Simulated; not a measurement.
Reactions of `BOB`.

Gas-phase electronic energies from the program, PBE0-D4/def2-TZVP geometries. CCSD(T)/CBS adds triple-zeta CCSD(T) − MP2 to the extrapolated MP2 energy (def2 sets, frozen cores). Small cases extrapolate CCSD(T) itself. No spin–orbit coupling; open shells (•) take unrestricted orbitals. One conformer a species, not always the lowest. Close contacts that the SMILES don't draw, and that count in the energies: O···B 1.66 Å in `BC(O)O`; B···O 1.72 Å in `BOC(B)O`; H···Al 1.99 Å in `B[NH][AlH][Cl]`.

| reaction | CCSD(T)/CBS(def2) (kJ/mol) |
| --- | --- |
| `BOB` + `BC(O)O` → `BOC(B)O` + `BO` | -13 |
| `BOB` + `OBF` → `BOBF` + `BO` | ? |
| `BOB` + `[NH2][AlH][Cl]` → `B[NH][AlH][Cl]` + `BO` | ? |
| `BOB` + `CN[SiH3]` → `BCN[SiH3]` + `BO` | 107 |
| `BOB` + `O[SiH](F)[SiH2]S` → `B[SiH](O)F` + `BO[SiH2]S` | 42 |
| `BOB` → `[BH2]`• + `B[O]`• | ? |
| `BOB` + `[BH2][AlH][OH]` → `B[O][AlH][BH2]` + `BO` | -32 |
| `BOB` → `BBO` | 134 |
| `BOB` + H₂ → BH₃ + `BO` | 97 |
| `BOB` + `CC(=O)OC(C)C` → `BOC(C)C` + `BOC(C)=O` | 4 |

Task: Fill in the missing values. (Best estimate.)

Result: the program gave: `BOB` + `OBF` → `BOBF` + `BO`: -5.5 kJ/mol; `BOB` + `[NH2][AlH][Cl]` → `B[NH][AlH][Cl]` + `BO`: -13.1 kJ/mol; `BOB` → `[BH2]`• + `B[O]`•: +564.4 kJ/mol.

Largest T1 diagnostic: 0.040, for `B[O]`•, so its coupled-cluster energy is less sure.

Extrapolated directly: `BOB` → `[BH2]`• + `B[O]`•; `BOB` + H₂ → BH₃ + `BO`.

Wall-clock times of runs on species here (2 to 17 atoms): PBE0-D4/def2-TZVP relaxation (23 runs), 0.15 to 94 s each on 2 to 4 threads, plus one NVIDIA H100 GPU for one of the runs; PBE0-D4/def2-TZVP vibrational analysis (21 runs), 0.15 s to 2.8 min each on 2 to 4 threads. They ran on various AMD EPYC, Arm Neoverse and Intel Xeon processors (where recorded). Some hosts and some GPUs were shared, so the times are rough. The program was a development build.
